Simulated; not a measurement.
`CC#CCCCC` + acetylene → `C#CCCCC` + `C#CC`  (formal exchange of groups at a C–C bond)

Gas-phase electronic energies from the program, PBE0-D4/def2-TZVP geometries. CCSD(T)/CBS is the MP2 limit (def2-TZVPP, def2-QZVPP) plus CCSD(T) − MP2 in def2-TZVPP, frozen cores. This one scheme is used for every species. Functionals use def2-TZVPP. B3LYP here is the variant with VWN-RPA as its local correlation; programs differ in this. HSE06 is defined as in plane-wave codes. Each species was taken in one conformer, which may not be the lowest.

(1) Is it downhill or uphill in electronic energy at CCSD(T)/CBS, and by how much? (An estimate is asked.)

(2) What do these levels give: BLYP-D4, B3LYP-D4, HSE06-D4, B2PLYP, PBE, revPBE, BLYP, r2SCAN, B3LYP, BHLYP, CAM-B3LYP, HF/def2-TZVPP? (Best estimate.)

Largest T1 diagnostic among the species: 0.013.

## Answers

(1) Computed: Downhill: ΔE = -3.6 kJ/mol.

(2) The calculation gave: BLYP-D4 -4.7, B3LYP-D4 -4.7, HSE06-D4 -4.9, B2PLYP -4.8, PBE -5.8, revPBE -5.8, BLYP -5.9, r2SCAN -6.0, B3LYP -5.8, BHLYP -5.7, CAM-B3LYP -5.7, HF/def2-TZVPP -5.7 kJ/mol.

Leaving LDA and LC-ωPBE aside and taking each functional with its dispersion term where it has one, the values, not all of them listed here, spread over 1.0 kJ/mol, from B97M-V to revPBE-D4.

Wall-clock times of runs on species here: PBE0-D4/def2-TZVP vibrational analysis (3 runs), 6 s to 1.8 min each. They ran on 2 to 4 threads of AMD EPYC 7R13 or Arm Neoverse V1 (where recorded), plus one NVIDIA H100 GPU for one of the runs. Some shared hosts and GPUs; development build.
